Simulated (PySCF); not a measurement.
Cards and structures have been mixed up. Pair them.

Structures:
1. `CO/C=P\N1C=CC=C1`
2. `NC[SiH2]CC[SiH3]`
3. `FCC1=C(F)CNC1`
4. `[SiH2]([SiH2]N)[C@@H](F)[SiH3]`

Card P (geometry GFN2-xTB):
- Rotational constants A, B, C: 2.890, 1.678, 1.133 GHz
- Static isotropic polarisability (PBE0/def2-SVPD): 66.5 au
- HOMO energy (PBE0/def2-SVPD): -6.93 eV
- Isotropic shieldings of nuclei other than C and H, by class (GIAO PBE0/pcSseg-1): 230 (1 N), 309 (1 F), 424 (1 F) ppm
- 13C chemical shifts (computed TMS as zero) by class (GIAO PBE0/pcSseg-1): 170.7 (1 C), 121.3 (1 C), 77.7 (1 C), 55.3 (1 C), 55.1 (1 C) ppm
- Lowest singlet excitation (TDDFT PBE0/def2-SVPD): 5.71 eV (217 nm, f = 0.014)

Card Q (geometry GFN2-xTB):
- Rotational constants A, B, C: 4.648, 0.731, 0.657 GHz
- Static isotropic polarisability (wB97X-D/def2-SVPD): 105.2 au
- Strongest line among the 8 lowest singlet transitions (TDDFT wB97X-D/def2-SVPD): S4 at 7.27 eV (170 nm, f = 0.068)
- Lowest singlet excitation (TDDFT wB97X-D/def2-SVPD): 5.88 eV (211 nm, f = 0.005)
- HOMO energy (wB97X-D/def2-SVPD): -9.30 eV

Card R (geometry GFN2-xTB):
- Rotational constants A, B, C: 3.850, 0.902, 0.799 GHz
- Static isotropic polarisability (PBE0/def2-SVPD): 102.5 au
- HOMO energy (PBE0/def2-SVPD): -6.53 eV
- Dipole moment (PBE0/def2-SVPD): 0.78 D
- Isotropic shieldings of nuclei other than C and H, by class (GIAO PBE0/pcSseg-1): 246 (1 N), 389 (1 Si), 415 (1 Si) ppm
- Strongest line among the 8 lowest singlet transitions (TDDFT PBE0/def2-SVPD): S8 at 7.26 eV (171 nm, f = 0.062)

Card S (geometry GFN2-xTB):
- Rotational constants A, B, C: 2.965, 0.896, 0.698 GHz
- Static isotropic polarisability (PBE0/def2-SVPD): 112.2 au
- Strongest line among the 6 lowest singlet transitions (TDDFT PBE0/def2-SVPD): S2 at 4.51 eV (275 nm, f = 0.321)
- Dipole moment (PBE0/def2-SVPD): 3.26 D
- Point group: C1

Species are written as SMILES; each is one conformer at its optimised geometry, gas phase, non-relativistic unless stated; the electronic structure was computed with PySCF and density fitting. NMR classes are plain means over equivalent atoms (diastereotopic ones count apart unless rotation or inversion swaps them), as if these changed places fast.

Question: Which card belongs to which structure?

Answer: P = 3, Q = 4, R = 2, S = 1. What ties each card to its structure:
- 1 (card S), C6H8NOP, monoisotopic mass 141.0 u, 9 heavy atoms: an asymmetric top with C = 0.698 GHz; polarisability 112.2 au for 74 electrons; dipole 3.26 D.
- 2 (card R), C3H13NSi2, monoisotopic mass 119.1 u, 6 heavy atoms: an asymmetric top with C = 0.799 GHz; polarisability 102.5 au for 66 electrons; dipole 0.78 D.
- 3 (card P), C5H7F2N, monoisotopic mass 119.1 u, 8 heavy atoms: 5 C in 5 classes; the least shielded carbon (170.7 ppm) is a vinylic C–F carbon; an asymmetric top with C = 1.133 GHz, the highest such constant on the cards; polarisability 66.5 au for 62 electrons.
- 4 (card Q), CH10FNSi3, monoisotopic mass 139.0 u, 6 heavy atoms: an asymmetric top with C = 0.657 GHz, the lowest such constant on the cards; polarisability 105.2 au for 74 electrons.

Wall-clock times: TDDFT wB97X-D/def2-SVPD (16 atoms), 31 s; PBE0/pcSseg-1 NMR shielding (2 runs, 15 to 19 atoms), 21 to 42 s each; TDDFT PBE0/def2-SVPD (3 runs, 15 to 19 atoms), 32 to 79 s each. They ran on one thread of various Arm Neoverse and Intel Xeon processors (where recorded). This isn't a like-for-like benchmark. Some hosts were shared with other jobs, which can slow a run.
